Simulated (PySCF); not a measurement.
```xyz
8

S     -1.4562     0.7330    -0.9750
C     -0.5796    -0.5664    -0.0619
S      0.5983    -0.0310     1.2266
S      2.0231     1.0085     0.1663
H     -2.1049     1.2453     0.0839
H     -1.2827    -1.2128     0.4645
H     -0.0586    -1.1603    -0.8101
H      2.8606    -0.0164    -0.0942
```

Charge 0, multiplicity 1.

Q: Give the Mulliken and meta-Löwdin atomic charges from PBE-D3(BJ)/def2-TZVP // B3LYP-D3(BJ)/def2-TZVP (PySCF 2.14.0).

A: 
| atom | Mulliken (e) | meta-Löwdin (e) |
|---|---|---|
| S1 | -0.18 | -0.07 |
| C2 | -0.19 | -0.35 |
| S3 | -0.06 | 0.02 |
| S4 | -0.17 | -0.09 |
| H5 | 0.14 | 0.10 |
| H6 | 0.15 | 0.15 |
| H7 | 0.14 | 0.15 |
| H8 | 0.16 | 0.10 |
